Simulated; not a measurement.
Input (CCSD(T)/6-31G*):

Input:
```yaml
crystal:
  periodic: [false, false, false]
  atoms:
    - {symbol: Si, position_ang: [-0.05446077, -0.02835933, 0.41810595]}
    - {symbol: O, position_ang: [0.75189091, -1.21217452, -0.21553791]}
    - {symbol: H, position_ang: [1.05097533, -1.46321381, -1.10216151]}
    - {symbol: O, position_ang: [-0.69291771, 1.24288361, -0.23721083]}
    - {symbol: H, position_ang: [-0.76031015, 1.61457176, -1.12933179]}
basis:
  gaussian:
    orbitals: 6-31G*
total_charge: 1
magnetization: {spin_polarized: true, initial_magnetization: 1}
correlation: {method: ccsd_t, electrons: outside_noble_gas}
```

End of the output:

```
integrals: 0.03 GiB planned
481 factors; integrals over basis functions are off by at most 1.1e-3 eV
mean field: 0.13 GiB planned
mean field evaluation 1: about -11952.4303 eV, gradient 4.8e1 eV
mean field evaluation 2: about -11952.4564 eV, gradient 4.8e1 eV
mean field evaluation 4: about -11960.8470 eV, gradient 2.5e0 eV
mean field evaluation 8: about -11960.9583 eV, gradient 1.2e-1 eV
mean field evaluation 16: about -11957.2701 eV, gradient 3.3e1 eV
mean field evaluation 32: about -11955.5313 eV, gradient 7.6e-2 eV
mean field evaluation 64: about -11954.0142 eV, gradient 2.4e-2 eV
mean field -11960.95852957 eV, -439.5571185329 hartree, gradient 2.3e-6 eV, S^2 0.753429; 0 other end points of the search recorded, 0 dependent functions left out
7 core orbitals not correlated
reference -11960.95852957 eV, -439.5571185329 hartree; 9, 8 occupied and 37, 38 virtual orbitals, 481 factors
second order -11.26954252 eV of doubles, -0.00000000 eV of singles
coupled cluster: 0.13 GiB planned
cycle   1  -11.21978645 eV  change    5.0e-2 eV  update   8.9e-2
cycle   2  -11.49140126 eV  change   -2.7e-1 eV  update   2.7e-2
cycle   3  -11.58548016 eV  change   -9.4e-2 eV  update   1.6e-2
cycle   4  -11.58092743 eV  change    4.6e-3 eV  update   3.8e-3
cycle   5  -11.57839479 eV  change    2.5e-3 eV  update   1.4e-3
cycle   6  -11.57855536 eV  change   -1.6e-4 eV  update   4.6e-4
cycle   7  -11.57847188 eV  change    8.3e-5 eV  update   1.8e-4
cycle   8  -11.57850469 eV  change   -3.3e-5 eV  update   6.9e-5
cycle   9  -11.57853782 eV  change   -3.3e-5 eV  update   2.6e-5
cycle  10  -11.57853295 eV  change    4.9e-6 eV  update   9.9e-6
perturbative correction -0.24748895 eV, -0.0090950510 hartree
Total energy: -11972.78455147 eV, -439.9917168217 hartree
```
